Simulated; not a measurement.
Coupled-cluster diagnostics for the cluster GaC₆⁺.

Geometry of the singlet (r2SCAN-D4/def2-SVP):

```
atom   x (Å)   y (Å)   z (Å)
 Ga1   1.429  -0.549  -0.503
  C2  -0.514  -1.133   0.826
  C3   1.078   1.163  -1.144
  C4  -1.140   1.015   0.121
  C5   0.548  -1.788   0.572
  C6  -0.067   1.356  -0.622
  C7  -1.334  -0.064   0.749
```

Correlated methods freeze 15 core orbitals; core or outer-core shells of Ga are correlated, in sets that lack core-valence functions. Another isomer (singlet) lies 0.07 eV lower at PBE0-D4/def2-TZVP; other spin states weren't run for this one.

(1) Estimate the CCSD(T) correlation energy, the shares of MP2 and (T), T1 and the reference's ⟨S²⟩ for: charge 1, singlet, own geometry in def2-TZVPP; and the rough time on 4 threads of Arm Neoverse N1 on a shared host.

Answers

(1) 
```
                          state       basis  correlation (eV)  MP2 share (%)  (T) share (%)     T1  ⟨S²⟩ (pure)  wall time                            remarks
charge 1, singlet, own geometry  def2-TZVPP           -31.617           95.8            7.0  0.023  0.00 (0.00)    5.5 min  large T1, restricted SCF unstable
```
Customary marks for T1 are 0.02 (closed shells), 0.045 (open shells) and about 0.05 (3d metals). T1 exceeds 0.02 in 1 of 1 rows and 0.045 in 0; the higher it lies, the less the single-reference result can be trusted.
